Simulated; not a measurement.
Reactions of AlB₂H₇OSi, SMILES `BOB[SiH2][AlH2]`.

Isolated molecules relaxed with PBE0-D4/def2-TZVP; ΔE leaves out vibrations. CCSD(T)/CBS is the MP2 limit (def2-TZVPP, def2-QZVPP) plus CCSD(T) − MP2 in def2-TZVPP, frozen cores. This one scheme is used for every species. Functionals use def2-TZVPP. One conformer a species, not always the lowest. Close contacts that the SMILES don't draw, and that count in the energies: S···Al 2.52 Å in `[AlH2][SiH2]CS[SiH3]`.

```
                                                               reaction  ωB97M-V (kcal/mol)  CCSD(T)/CBS(def2) (kcal/mol)
                        `BOB[SiH2][AlH2]` + H₂ → `BOB[SiH3]` + `[AlH3]`                -0.9                           0.4
              `BOB[SiH2][AlH2]` + `C1CC1` → `BC1CC1` + `OB[SiH2][AlH2]`                20.1                          19.7
          `BOB[SiH2][AlH2]` + `C[SiH3]` → `C[SiH2][SiH2][AlH2]` + `BOB`                -3.8                          -4.8
   `BOB[SiH2][AlH2]` + `[CH3][AlH2]` → `[CH3][AlH][SiH2][AlH2]` + `BOB`                -7.0                          -8.5
`BOB[SiH2][AlH2]` + `C=C(F)[SiH3]` → `BOB[SiH3]` + `C=C(F)[SiH2][AlH2]`                 3.9                           3.4
                      `BOB[SiH2][AlH2]` + H₂O → `OB[SiH2][AlH2]` + `BO`                -7.7                          -6.4
        `BOB[SiH2][AlH2]` + `CS[SiH3]` → `BOB` + `[AlH2][SiH2]CS[SiH3]`               -10.8                         -10.4
              `BOB[SiH2][AlH2]` + `C=CCN` → `BNCC=C` + `OB[SiH2][AlH2]`               -12.3                         -12.0
      `BOB[SiH2][AlH2]` + `O[SiH2]S` → `[AlH2][O][SiH2]S` + `BOB[SiH3]`               -35.5                         -35.2
    `BOB[SiH2][AlH2]` + `CCN[SiH3]` → `BN([SiH3])CC` + `OB[SiH2][AlH2]`                -7.8                          -8.2
```

Largest T1 diagnostic: 0.017, for `BOB[SiH2][AlH2]`.

Wall times of runs on species here (2 to 15 atoms): PBE0-D4/def2-TZVPP single point (24 runs), 0.05 to 10 s each; B97M-V/def2-TZVPP single point (20 runs), 0.15 to 22 s each; CCSD(T)/def2-QZVPP single point (6 runs), 0.15 s to 6.2 min each; MP2/def2-QZVPP single point (17 runs), 6.5 to 62 s each; CCSD(T)/def2-TZVPP single point (24 runs), 0.1 s to 24 min each; PBE0-D4/def2-TZVP vibrational analysis (20 runs), 0.15 s to 7.2 min each. They ran on 2 to 4 threads of various AMD EPYC, Arm Neoverse and Intel Xeon processors (where recorded). Some hosts were shared, so the times are rough. The program was a development build.
